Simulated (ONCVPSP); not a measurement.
Logarithmic derivatives: nickel (Ni), ONCV

| Quantity | Value |
| --- | --- |
| Element | Ni (Z = 28) |
| Generator | ONCVPSP 4.0.1 |
| Type | optimised norm-conserving Vanderbilt (ONCV) |
| Functional | PBEsol |
| Relativity | scalar-relativistic |
| Frozen core | [Ar] |
| Valence charge | 10 |
| Reference configuration | 3d8 4s2 |
| Partial waves | 4s: rc 2.25 bohr, ncon 4, nbas 9, qcut 3.1 1/bohr, 2 projectors, debl 2.7 Ha; p scattering state at 0.04 Ha: rc 1.75 bohr, ncon 5, nbas 9, qcut 4.9 1/bohr, 2 projectors, debl 3.6 Ha; 3d: rc 1.05 bohr, ncon 3, nbas 7, qcut 11.7 1/bohr, 2 projectors, debl 3.4 Ha |
| Local potential | polynomial inside 0.95 bohr (lpopt 5, dvloc0 3 Ha) |
| Core correction | Teter function, fcfact 5.75, rcfact 1.5 |

The phase is arctan(r·R′/R) of the radial function R(r), unwrapped; energies in Ha, scanned from -2 to 5 Ha. A pole is an energy at which the radial function vanishes at the test radius. The pseudo phase is shifted by a multiple of π to meet the all-electron one at the reference energy, and phase errors are pseudo minus all-electron; the curves can meet again beyond the range given. Levels narrower than the energy grid can be missing from the lists of poles.

A narrow feature of the pseudo curve, probably an extra level, lies near 0.00 Ha in the s channel; the grid steps over it, so the window and error are not given (n/a).

Q: For each channel, where are the poles, and over which energies does the pseudopotential scatter like the atom?

A:

| channel | radius (bohr) | reference energy (Ha) | poles, all-electron | poles, pseudo | unbroken range about the reference energy with phases within 0.05 rad | phase error 1 Ha above the reference energy (rad) |
| --- | --- | --- | --- | --- | --- | --- |
| s | 2.29 | -0.21 | 1.10 | 1.10 | n/a | n/a |
| p | 1.78 | 0.04 | 3.92 | -1.53, 3.92 | above -1.1 | +0.006 |
| d | 1.06 | -0.33 | 1.58 | 1.58 | the whole range | +0.000 |

Note: ghosts flagged at negative energy: p at -42.9 eV; GHOST(+) flagged for s at 0.40 eV. A true bound ghost makes a file unfit for plane-wave use.

Phases in the p channel:

```tsv
E (Ha)	all-electron	pseudo
-1.98	1.293	4.194
-1.62	1.220	2.324
-1.26	1.143	1.225
-0.90	1.042	1.069
-0.54	0.893	0.901
-0.18	0.643	0.645
0.18	0.215	0.215
0.54	-0.357	-0.352
0.90	-0.810	-0.804
1.26	-1.075	-1.070
1.62	-1.231	-1.228
1.98	-1.331	-1.329
2.34	-1.401	-1.400
2.70	-1.453	-1.452
3.06	-1.494	-1.494
3.42	-1.529	-1.529
3.78	-1.560	-1.560
4.14	-1.588	-1.588
4.50	-1.616	-1.615
4.86	-1.645	-1.643
```

Run time: the ONCVPSP run behind this took 2.6 s (wall time) on one thread (processor not recorded).
